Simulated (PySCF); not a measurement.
Finite-field polarisability of Cl (chlorine, neutral)

[Ne] 3s2 3p5, 2P determinant. All numbers are calculated (PySCF 2.14, no relativity, point nucleus, in aug-cc-pwCVQZ). Frozen: [Ne]. Energy changes in a uniform field (μhartree):

| axis | F (au) | HF | MP2 | CCSD | CCSD(T) |
| --- | --- | --- | --- | --- | --- |
| x | 0.0039 | -99.922 | -102.538 | -101.790 | -102.473 |
| x | 0.0078 | -399.785 | -410.272 | -407.278 | -410.017 |
| y | 0.0037 | -101.003 | -104.303 | -103.236 | -104.140 |
| y | 0.0074 | -404.206 | -417.445 | -413.165 | -416.794 |

By symmetry the remaining axis equals y.

(1) Derive α along x at CCSD(T) from the two fields.

(2) And the mean polarisability at each level?

## Answers

(1) With ΔE = −αF²/2 − γF⁴/24, α = −(16 ΔE(F) − ΔE(2F))/(6F²) = 13.47 bohr³.

(2) The components xx, yy, zz at CCSD(T) are 13.47, 15.21, 15.21, the third axis being equal by symmetry to one of the two computed. Means: HF 14.21, MP2 14.65, CCSD 14.51, CCSD(T) 14.63 bohr³. Reference: 14.6 ± 0.1 bohr³ (recommended; Schwerdtfeger and Nagle, table of static dipole polarizabilities (2023 update)).

The PySCF run behind this took 8.1 min (wall time) on 2 threads of Arm Neoverse V1. The host was shared, so the time is rough. Work shared with other runs, such as the integrals, isn't counted.
